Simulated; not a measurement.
Results of a calculation; reference values are marked as such.
Fr, 87 electrons, occupied as [Rn] 7s1. Code: a radial shooting solver on a logarithmic mesh with Libxc functionals. Model: scalar-relativistic Kohn-Sham, r2SCAN, spin-polarised, spherical densities, finite nucleus; open shells are filled with parallel spins first (spin-orbit coupling, left out, can overturn this in heavy ions); meta-GGA in the generalised Kohn-Sham scheme; Fermi nuclear charge, rms radius 5.6951 fm.

Local quantities along the radius. ELF = 1/(1 + alpha^2) is the electron localisation function; alpha = (tau - tau_W)/tau_unif compares the Pauli kinetic energy density with that of the uniform gas (summed over spins); 4 pi r^2 rho is in e/bohr; r v_xc is r times the local exchange-correlation potential of spin up (hartree bohr, multiplicative part alone). tau is taken from the large components.

r (bohr),ELF,alpha,4 pi r^2 rho,r v_xc
0.0006835,1.000,0.01954,9.688,-0.1407
0.0009489,1.000,0.02143,15.39,-0.1645
0.001317,0.999,0.02439,23.99,-0.1971
0.001829,0.999,0.02913,36.41,-0.2396
0.002538,0.999,0.03705,53.34,-0.2928
0.003524,0.997,0.05116,74.40,-0.3569
0.004892,0.994,0.07866,97.08,-0.4310
0.006791,0.981,0.1385,115.9,-0.5140
0.009427,0.925,0.2850,123.6,-0.6047
0.01309,0.700,0.6547,117.8,-0.6279
0.01817,0.380,1.278,109.2,-0.5788
0.02522,0.387,1.259,119.9,-0.7026
0.03501,0.658,0.7216,152.8,-0.9573
0.0486,0.730,0.6088,167.3,-1.083
0.06746,0.453,1.098,141.1,-1.030
0.09365,0.412,1.195,137.9,-1.144
0.13,0.702,0.6521,159.7,-1.515
0.1805,0.478,1.045,116.6,-1.332
0.2505,0.385,1.264,96.86,-1.429
0.3478,0.718,0.6263,108.8,-1.844
0.4828,0.460,1.084,59.64,-1.474
0.6702,0.422,1.170,34.10,-1.425
0.9303,0.653,0.7285,24.93,-1.500
1.291,0.373,1.296,11.65,-1.215
1.793,0.556,0.8929,6.521,-1.223
2.489,0.708,0.6422,3.283,-1.099
3.455,0.296,1.544,0.9727,-0.7610
4.796,0.446,1.114,0.3212,-1.167
6.658,0.949,0.2326,0.1453,-0.6101
9.242,0.999,0.02899,0.03190,-0.4197
12.83,1.000,0.004499,0.002158,-0.07723

On this mesh the ELF has minima near r = 0.021, 0.079, 0.21, 0.57, 1.3, 4.1 bohr, which separate the shells, and maxima near 0.041 (0.73), 0.13 (0.70), 0.35 (0.72), 0.93 (0.65), 2.5 (0.71).

The run behind this took 0.32 s of wall time on one thread (processor not recorded).
